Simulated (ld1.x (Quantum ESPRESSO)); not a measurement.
# Building the TM potential for zinc (PBEsol, fully relativistic).

Input for ld1.x (Quantum ESPRESSO) 7.5:

```
&input
   title='Zn', zed=30., rel=2, dft='PBESOL', iswitch=3,
   config='[Ar] 3d10 4s1.5 4p0.5', rel_dist='average',
   nld=5, rlderiv=3.40, eminld=-3.0, emaxld=5.0, deld=0.02
 /
 &inputp
   pseudotype=2, tm=.true., lloc=0,
   nlcc=.true., rcore=0.60,
   file_pseudopw='Zn.UPF', file_wfcaegen='ae.wfc', file_wfcncgen='nc.wfc', file_beta='beta', file_chi='chi'
 /
3
4P  2  1   0.50   0.00  3.15  3.15  0.0
3D  3  2  10.00   0.00  0.90  0.90  0.0
4S  1  0   1.50   0.00  1.95  1.95  0.0
 &test
   configts(1)='3d10 4s1.5 4p0.5'
 /
```

Command:

```bash
ld1.x < Zn.in > Zn.out
```

Resulting log (shortened: banner, matrices, multipoles, cross overlaps and the repeated all-electron block are left out):

```
Program LD1 v.7.5
     --------------------------- All-electron run ----------------------------

     Zn
     dirac relativistic calculation

     atomic number is 30.00
     dft =PBESOL   lsd =0 sic =0 latt =0  beta=0.20 tr2=1.0E-14
     Exchange-correlation= PBESOL
                           (   1   4  10   8   0   0   0)
     mesh =1201 r(mesh) =  99.36527 a.u. xmin = -7.00 dx = 0.01250
     1 Ry =  13.60569312 eV, c = 137.03599908

     n l j   nl                  e(Ry)          e(Ha)          e(eV)
     Spin orbit split results
     1 0 0.5 1S 1( 2.00)      -699.4033      -349.7016     -9515.8661
     2 0 0.5 2S 1( 2.00)       -85.1100       -42.5550     -1157.9810
     2 1 0.5 2P 1( 2.00)       -74.9846       -37.4923     -1020.2178
     2 1 1.5 2P 1( 4.00)       -73.2324       -36.6162      -996.3774
     3 0 0.5 3S 1( 2.00)        -9.5598        -4.7799      -130.0680
     3 1 0.5 3P 1( 2.00)        -6.3563        -3.1782       -86.4825
     3 1 1.5 3P 1( 4.00)        -6.1310        -3.0655       -83.4168
     3 2 1.5 3D 1( 4.00)        -0.8485        -0.4243       -11.5449
     3 2 2.5 3D 1( 6.00)        -0.8222        -0.4111       -11.1872
     4 0 0.5 4S 1( 1.50)        -0.4971        -0.2485        -6.7628
     4 1 0.5 4P 1( 0.17)        -0.1234        -0.0617        -1.6783
     4 1 1.5 4P 1( 0.33)        -0.1182        -0.0591        -1.6081
     Averaged results
     1 0     1S 1( 2.00)      -699.4033      -349.7016     -9515.8661
     2 0     2S 1( 2.00)       -85.1100       -42.5550     -1157.9810
     2 1     2P 1( 6.00)       -73.8165       -36.9082     -1004.3242
     3 0     3S 1( 2.00)        -9.5598        -4.7799      -130.0680
     3 1     3P 1( 6.00)        -6.2061        -3.1031       -84.4387
     3 2     3D 1(10.00)        -0.8328        -0.4164       -11.3303
     4 0     4S 1( 1.50)        -0.4971        -0.2485        -6.7628
     4 1     4P 1( 0.50)        -0.1199        -0.0600        -1.6315

     final scf error:  4.3E-15 reached in  33 iterations

     Etot =   -3589.149641 Ry,   -1794.574821 Ha,  -48832.868594 eV

     Ekin =    3655.443727 Ry,    1827.721863 Ha,   49734.845573 eV
     Encl =   -8659.744541 Ry,   -4329.872271 Ha, -117821.826749 eV
     Eh   =    1555.333071 Ry,     777.666536 Ha,   21161.384475 eV
     Exc  =    -140.181898 Ry,     -70.090949 Ha,   -1907.271892 eV

     normalization and overlap integrals

     s(1S/1S) =  1.000000  <r> =   0.0503  <r2> =    0.0034  r(max) =   0.0329
     s(2S/2S) =  1.000000  <r> =   0.2261  <r2> =    0.0604  r(max) =   0.1894
     s(2P/2P) =  1.000000  <r> =   0.1960  <r2> =    0.0472  r(max) =   0.1513
     s(2P/2P) =  1.000000  <r> =   0.1994  <r2> =    0.0487  r(max) =   0.1532
     s(3S/3S) =  1.000000  <r> =   0.6815  <r2> =    0.5372  r(max) =   0.5908
     s(3P/3P) =  1.000000  <r> =   0.7065  <r2> =    0.5903  r(max) =   0.5835
     s(3P/3P) =  1.000000  <r> =   0.7174  <r2> =    0.6087  r(max) =   0.5983
     s(3D/3D) =  1.000000  <r> =   0.9026  <r2> =    1.1037  r(max) =   0.5620
     s(3D/3D) =  1.000000  <r> =   0.9109  <r2> =    1.1264  r(max) =   0.5691
     s(4S/4S) =  1.000000  <r> =   2.5976  <r2> =    7.9077  r(max) =   2.0623
     s(4P/4P) =  1.000000  <r> =   4.0220  <r2> =   19.8781  r(max) =   2.9265
     s(4P/4P) =  1.000000  <r> =   4.1026  <r2> =   20.6877  r(max) =   2.9633

     ------------------------ End of All-electron run ------------------------

     --------------------- Generating NC pseudopotential ---------------------

      Generating local pot.: lloc=0, matching radius rcloc =   1.9500

      Computing core charge for nlcc:

       r > 0.61 : true rho core
       r < 0.61 : rho core = a sin(br)/r    a=  26.51  b=   3.52

      Integrated core pseudo-charge :   9.10

     Fully relativistic calculation: |psi|^2

     Wfc 4P LC norm =  0.99998355 SC norm =  0.00001638 missing  0.00000006

     Wfc 4P LC norm =  0.99998419 SC norm =  0.00001359 missing  0.00000221

     Wfc 3D LC norm =  0.99970363 SC norm =  0.00029636 missing  0.00000000

     Wfc 3D LC norm =  0.99970715 SC norm =  0.00029281 missing  0.00000004

      Wfc   4P  rcut= 3.154  Using Troullier-Martins method

      Wfc   4P  rcut= 3.154  Using Troullier-Martins method

      Wfc   3D  rcut= 0.904  Using Troullier-Martins method

      Wfc   3D  rcut= 0.904  Using Troullier-Martins method

     ------------------- End of pseudopotential generation -------------------

     Computing logarithmic derivative in   3.37897
     Computing logarithmic derivative in   3.37897
     Computing the partial wave expansion
       no projector for channel:   0
     R is outside the sphere for l=    1 j= 0.50
     R is outside the sphere for l=    1 j= 1.50
     R is outside the sphere for l=    2 j= 1.50
     R is outside the sphere for l=    2 j= 2.50

     ---------------------- Testing the pseudopotential ----------------------

     Zn
     dirac relativistic calculation

     atomic number is 30.00   valence charge is 12.00
     dft =PBESOL   lsd =0 sic =0 latt =0  beta=0.20 tr2=1.0E-14
     mesh =1201 r(mesh) =  99.36527 xmin = -7.00 dx = 0.01250

     n l  j  nl             e AE (Ry)       e PS (Ry)    De AE-PS (Ry)
     3 2 1.5 3D   1( 4.00)       -0.84854       -0.84842       -0.00012
     3 2 2.5 3D   1( 6.00)       -0.82225       -0.82233        0.00008
     1 0 0.5 4S   1( 1.50)       -0.49706       -0.49706        0.00000
     2 1 0.5 4P   1( 0.17)       -0.12335       -0.12335       -0.00000
     2 1 1.5 4P   1( 0.33)       -0.11820       -0.11820        0.00000

     eps = 4.6E-15  iter = 16

     Etot =   -3589.149641 Ry,   -1794.574821 Ha,  -48832.868594 eV
     Etotps =  -146.140444 Ry,     -73.070222 Ha,   -1988.342028 eV

     Ekin =     198.012996 Ry,      99.006498 Ha,    2694.104058 eV
     Encl =    -193.636444 Ry,     -96.818222 Ha,   -2634.558034 eV
     Ehrt =     120.661861 Ry,      60.330931 Ha,    1641.688255 eV
     Ecxc =     -45.268474 Ry,     -22.634237 Ha,    -615.908960 eV
     (Ecc =     -19.186372 Ry,      -9.593186 Ha,    -261.043891 eV)
     Epseu=    -225.910383 Ry,    -112.955192 Ha,   -3073.667345 eV

     ---------------------- End of pseudopotential test ----------------------
```

Generation and configuration tests took about 1.8 s on one core of a shared server CPU.

Transferability test of the new file with ld1.x, input:

```
&input
   title='Zn', zed=30., rel=2, dft='PBESOL', iswitch=2,
   config='[Ar] 3d10 4s1.5 4p0.5', rel_dist='average'
 /
 &test
   file_pseudo='Zn.UPF', nconf=8,
   configts(1)='3d10 4s1.5 4p0.5',
   configts(2)='3d10 4s2 4p0',
   configts(3)='3d10 4s1 4p0',
   configts(4)='3d10 4s0 4p0',
   configts(5)='3d8 4s0 4p0',
   configts(6)='3d10 4s0 4p2',
   configts(7)='3d10 4s1 4p1',
   configts(8)='3d9 4s0 4p0'
 /
```

```bash
ld1.x < Zn.test.in > Zn.test.out
```

Pseudopotential blocks of its output, shortened (energy terms left out; the distinct warnings before each block abridged to one line each):

```
     ---------------------- Testing the pseudopotential ----------------------

     n l  j  nl             e AE (Ry)       e PS (Ry)    De AE-PS (Ry)
     3 2 1.5 3D   1( 4.00)       -0.84854       -0.84842       -0.00012
     3 2 2.5 3D   1( 6.00)       -0.82225       -0.82233        0.00008
     1 0 0.5 4S   1( 1.50)       -0.49706       -0.49706        0.00000
     2 1 0.5 4P   1( 0.17)       -0.12335       -0.12335       -0.00000
     2 1 1.5 4P   1( 0.33)       -0.11820       -0.11820        0.00000

     eps = 3.3E-15  iter = 16

     Etot =   -3589.149641 Ry,   -1794.574821 Ha,  -48832.868594 eV
     Etotps =  -146.140444 Ry,     -73.070222 Ha,   -1988.342032 eV

     ---------------------- End of pseudopotential test ----------------------

          ---------------------- Testing the pseudopotential ----------------------

     n l  j  nl             e AE (Ry)       e PS (Ry)    De AE-PS (Ry)
     3 2 1.5 3D   1( 4.00)       -0.76310       -0.76472        0.00162
     3 2 2.5 3D   1( 6.00)       -0.73687       -0.73868        0.00180
     1 0 0.5 4S   1( 2.00)       -0.44079       -0.44062       -0.00017
     2 1 0.5 4P   1( 0.00)       -0.08213       -0.08200       -0.00013
     2 1 1.5 4P   1( 0.00)       -0.07758       -0.07747       -0.00012

     eps = 8.3E-16  iter = 16

     Etot =   -3589.334292 Ry,   -1794.667146 Ha,  -48835.380896 eV
     Etotps =  -146.325083 Ry,     -73.162541 Ha,   -1990.854174 eV
     dEtot_ae =      -0.184651 Ry
     dEtot_ps =      -0.184639 Ry,   Delta E=      -0.000012 Ry

     ---------------------- End of pseudopotential test ----------------------

          ---------------------- Testing the pseudopotential ----------------------

     n l  j  nl             e AE (Ry)       e PS (Ry)    De AE-PS (Ry)
     3 2 1.5 3D   1( 4.00)       -1.47046       -1.46602       -0.00444
     3 2 2.5 3D   1( 6.00)       -1.44404       -1.43987       -0.00416
     1 0 0.5 4S   1( 1.00)       -1.02777       -1.02908        0.00131
     2 1 0.5 4P   1( 0.00)       -0.57282       -0.57392        0.00110
     2 1 1.5 4P   1( 0.00)       -0.56353       -0.56465        0.00112

     eps = 1.5E-15  iter = 10

     Etot =   -3588.606668 Ry,   -1794.303334 Ha,  -48825.481065 eV
     Etotps =  -145.597063 Ry,     -72.798531 Ha,   -1980.948954 eV
     dEtot_ae =       0.542973 Ry
     dEtot_ps =       0.543381 Ry,   Delta E=      -0.000408 Ry

     ---------------------- End of pseudopotential test ----------------------

          ---------------------- Testing the pseudopotential ----------------------

     n l  j  nl             e AE (Ry)       e PS (Ry)    De AE-PS (Ry)
     3 2 1.5 3D   1( 4.00)       -2.28221       -2.27176       -0.01045  !
     3 2 2.5 3D   1( 6.00)       -2.25549       -2.24542       -0.01006  !
     1 0 0.5 4S   1( 0.00)       -1.67781       -1.68360        0.00579  !
     2 1 0.5 4P   1( 0.00)       -1.14348       -1.14957        0.00609  !
     2 1 1.5 4P   1( 0.00)       -1.12955       -1.13595        0.00640  !

     eps = 8.7E-15  iter =  7

     Etot =   -3587.258067 Ry,   -1793.629034 Ha,  -48807.132419 eV
     Etotps =  -144.245250 Ry,     -72.122625 Ha,   -1962.556604 eV
     dEtot_ae =       1.891574 Ry
     dEtot_ps =       1.895194 Ry,   Delta E=      -0.003620 Ry

     ---------------------- End of pseudopotential test ----------------------

          Warning: n=3, l=2 expected 0 nodes, found 1
     ---------------------- Testing the pseudopotential ----------------------

     n l  j  nl             e AE (Ry)       e PS (Ry)    De AE-PS (Ry)
     3 2 1.5 3D   1( 3.20)       -5.40669       -5.62023        0.21354  !
     3 2 2.5 3D   1( 4.80)       -5.37509       -5.58729        0.21221  !
     1 0 0.5 4S   1( 0.00)       -3.61656       -3.64451        0.02795  !
     2 1 0.5 4P   1( 0.00)       -2.87885       -2.88122        0.00237
     2 1 1.5 4P   1( 0.00)       -2.85044       -2.86367        0.01322  !

     eps = 1.6E-15  iter =  7

     Etot =   -3579.739994 Ry,   -1789.869997 Ha,  -48704.843814 eV
     Etotps =  -136.555637 Ry,     -68.277818 Ha,   -1857.934085 eV
     dEtot_ae =       9.409648 Ry
     dEtot_ps =       9.584807 Ry,   Delta E=      -0.175160 Ry

     ---------------------- End of pseudopotential test ----------------------

          ---------------------- Testing the pseudopotential ----------------------

     n l  j  nl             e AE (Ry)       e PS (Ry)    De AE-PS (Ry)
     3 2 1.5 3D   1( 4.00)       -1.05861       -1.05309       -0.00552  !
     3 2 2.5 3D   1( 6.00)       -1.03213       -1.02688       -0.00526  !
     1 0 0.5 4S   1( 0.00)       -0.62437       -0.62428       -0.00009
     2 1 0.5 4P   1( 0.67)       -0.21528       -0.21542        0.00014
     2 1 1.5 4P   1( 1.33)       -0.20846       -0.20861        0.00014

     eps = 8.9E-15  iter = 15

     Etot =   -3588.555100 Ry,   -1794.277550 Ha,  -48824.779446 eV
     Etotps =  -145.546018 Ry,     -72.773009 Ha,   -1980.254455 eV
     dEtot_ae =       0.594541 Ry
     dEtot_ps =       0.594426 Ry,   Delta E=       0.000115 Ry

     ---------------------- End of pseudopotential test ----------------------

          ---------------------- Testing the pseudopotential ----------------------

     n l  j  nl             e AE (Ry)       e PS (Ry)    De AE-PS (Ry)
     3 2 1.5 3D   1( 4.00)       -0.92424       -0.92232       -0.00192
     3 2 2.5 3D   1( 6.00)       -0.89789       -0.89620       -0.00169
     1 0 0.5 4S   1( 1.00)       -0.54462       -0.54467        0.00005
     2 1 0.5 4P   1( 0.33)       -0.15777       -0.15784        0.00008
     2 1 1.5 4P   1( 0.67)       -0.15200       -0.15208        0.00007

     eps = 8.0E-15  iter = 17

     Etot =   -3588.957592 Ry,   -1794.478796 Ha,  -48830.255630 eV
     Etotps =  -145.948398 Ry,     -72.974199 Ha,   -1985.729111 eV
     dEtot_ae =       0.192049 Ry
     dEtot_ps =       0.192046 Ry,   Delta E=       0.000003 Ry

     ---------------------- End of pseudopotential test ----------------------

          ---------------------- Testing the pseudopotential ----------------------

     n l  j  nl             e AE (Ry)       e PS (Ry)    De AE-PS (Ry)
     3 2 1.5 3D   1( 3.60)       -3.74264       -3.82082        0.07818  !
     3 2 2.5 3D   1( 5.40)       -3.71354       -3.79134        0.07779  !
     1 0 0.5 4S   1( 0.00)       -2.59313       -2.60106        0.00793  !
     2 1 0.5 4P   1( 0.00)       -1.95120       -1.95606        0.00486
     2 1 1.5 4P   1( 0.00)       -1.93021       -1.93778        0.00757  !

     eps = 9.2E-15  iter =  7

     Etot =   -3584.280738 Ry,   -1792.140369 Ha,  -48766.623794 eV
     Etotps =  -141.238894 Ry,     -70.619447 Ha,   -1921.653044 eV
     dEtot_ae =       4.868903 Ry
     dEtot_ps =       4.901550 Ry,   Delta E=      -0.032647 Ry

     ---------------------- End of pseudopotential test ----------------------
```
